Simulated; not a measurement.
The krypton ion Kr4+, 32 electrons, occupied as [Ar] 3d10 4s2 5p2 (not the ground configuration).

All-electron calculation, non-relativistic Kohn-Sham, OLYP, spin-polarised, spherical densities, point nucleus; open shells are filled with parallel spins first. Program: a radial shooting solver on a logarithmic mesh with Libxc functionals.

Energy parts (eV):
| part | energy |
|---|---|
| total | -74762.408 |
| kinetic | 74726.585 |
| electron-nucleus | -176486.641 |
| Hartree | 29561.468 |
| exchange-correlation | -2563.819 |

Orbitals (lengths in bohr, moments of r in powers of bohr; r(max) is where P^2 peaks):
| orbital | occ. | eigenvalue (eV) | <r> | r(max) | <1/r> |
|---|---|---|---|---|---|
| 1s up | 1 | -13973.24 | 0.04246 | 0.02805 | 35.49 |
| 1s down | 1 | -13973.17 | 0.04246 | 0.02805 | 35.49 |
| 2s up | 1 | -1881.605 | 0.1878 | 0.1581 | 7.892 |
| 2s down | 1 | -1881.562 | 0.1878 | 0.1581 | 7.892 |
| 2p up | 3 | -1709.726 | 0.1618 | 0.1251 | 7.873 |
| 2p down | 3 | -1709.651 | 0.1618 | 0.1251 | 7.873 |
| 3s up | 1 | -327.2793 | 0.5399 | 0.4765 | 2.632 |
| 3s down | 1 | -327.2055 | 0.5398 | 0.4765 | 2.632 |
| 3p up | 3 | -266.0231 | 0.5429 | 0.4669 | 2.526 |
| 3p down | 3 | -265.9286 | 0.5426 | 0.4669 | 2.526 |
| 3d up | 5 | -156.1166 | 0.5456 | 0.4089 | 2.298 |
| 3d down | 5 | -155.9862 | 0.5450 | 0.4089 | 2.300 |
| 4s up | 1 | -81.9385 | 1.394 | 1.268 | 0.9642 |
| 4s down | 1 | -81.5789 | 1.405 | 1.275 | 0.9550 |
| 4p up | 0 | -65.5876 | 1.526 | 1.363 | 0.8734 |
| 4p down | 0 | -65.4371 | 1.537 | 1.377 | 0.8636 |
| 5s up | 0 | -34.5224 | 2.955 | 2.880 | 0.4446 |
| 5s down | 0 | -32.9365 | 2.877 | 2.791 | 0.4674 |
| 5p up | 2 | -29.3388 | 3.197 | 3.143 | 0.4166 |

The highest occupied level is 5p up at -29.339 eV. The configuration is held as typed, so some empty levels lie below it. The spin density at the nucleus is 0.7427 e/bohr^3 (1s -0.1057, 2s 0.0239, 3s -0.0089, 4s 0.8334), a Fermi contact field of 38.9 T. The density falls to 0.001 e/bohr^3 at r = 4.58 bohr. Virial ratio -V/T = 2.00048.

Time and hardware: the calculation behind this took 0.23 s (wall time) on one thread (processor not recorded).
